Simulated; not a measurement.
Isoelectronic series with 16 electrons, all held in the configuration [Ne] 3s2 3p4, which need not be the ground one along the series. Method: scalar-relativistic Kohn-Sham, PBE, spin-unpolarised, spherical densities, point nucleus; computed with a radial shooting solver on a logarithmic mesh with Libxc functionals. Total energies (hartree) and orbital eigenvalues (eV):

ion    E (hartree)         3p         3s         2p
S       -399.04592    -7.0087   -17.2565  -156.5057
Cr8+   -1028.16747  -199.5448  -230.0652  -742.6961
Ge16+  -1967.00888  -593.1572  -647.0540  -1777.425
Zr24+  -3224.26633  -1186.013  -1269.603  -3261.481
Cd32+  -4812.53854  -1981.169  -2105.558  -5203.189
Ba40+   -6748.6964  -2983.346  -3166.489  -7614.209
Gd48+   -9054.8761  -4198.645  -4468.197  -10509.17
Hf56+  -11760.0590  -5634.552  -6031.952  -13905.69
Hg64+  -14902.5805  -7300.028  -7886.552  -17824.57
Ra72+  -18534.2830  -9205.641  -10071.75  -22289.94
Cm80+  -22727.8319  -11363.72  -12644.27  -27329.46
Rf88+  -27590.7797  -13788.51  -15689.39  -32974.46
Cn96+  -33296.1583  -16496.26  -19345.75  -39259.57

Time and hardware: 13 timed runs behind this took 0.09 to 5.3 s of wall time each (median 0.1 s), on one thread of Arm Neoverse N1. The hosts were shared with other jobs, which can slow a run.
